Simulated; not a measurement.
## Ligand exchange: SiH(CH3)2Br + CH3F → SiH2(CH3)2 + CH2BrF

Gas-phase species: SiH(CH3)2Br, singlet; CH3F (fluoromethane) `CF`, singlet; SiH2(CH3)2 (dimethylsilane), singlet; CH2BrF (bromofluoromethane) `FCBr`, singlet. The partners trade Br for H: Si–Br and C–H bonds give way to Si–H and C–Br.

Shapes, held fixed at every level: PBE0-D4/def2-TZVP. Programs: an electronic-structure code. The zero-point and thermal change to 298 K, harmonic and unscaled (PBE0-D4/def2-TZVP), is -7.7 kJ/mol.

```csv
level,kind,ΔH(298 K) (kJ/mol),less CCSD(T)/def2-TZVPP
HF/def2-SVP,Hartree–Fock,+160.3,+11.0
SPW92/def2-TZVPP,LDA,+139.2,-10.1
r2SCAN-D4/def2-TZVPP,meta-GGA,+149.6,+0.3
B3LYP-D4/def2-TZVPP,global hybrid,+148.1,-1.2
BHLYP-D4/def2-TZVPP,global hybrid,+158.3,+9.0
PBE0-D4/def2-TZVPP,global hybrid,+150.7,+1.4
B2PLYP/def2-TZVPP,double hybrid,+148.8,-0.5
CCSD(T)/def2-TZVPP,coupled cluster or CI,+149.3,0.0
```

The highest level, CCSD(T)/def2-TZVPP, gives ΔH(298 K) = +149.3 kJ/mol; the levels span +139.2 to +160.3. The column of differences is taken from that level and isn't an error. No measured value is set beside it here. Relativity is left out for Br. Outer-core shells of Br are correlated, in sets that cover them unevenly.

Timing: 36 timed runs behind this (inputs of 5 to 11 atoms) took 0.25 s to 2 min of wall time each (median 2.1 s), on 2 to 4 threads of Intel Xeon at 2.6 GHz (where recorded). Some hosts were shared, and the program was a development build.
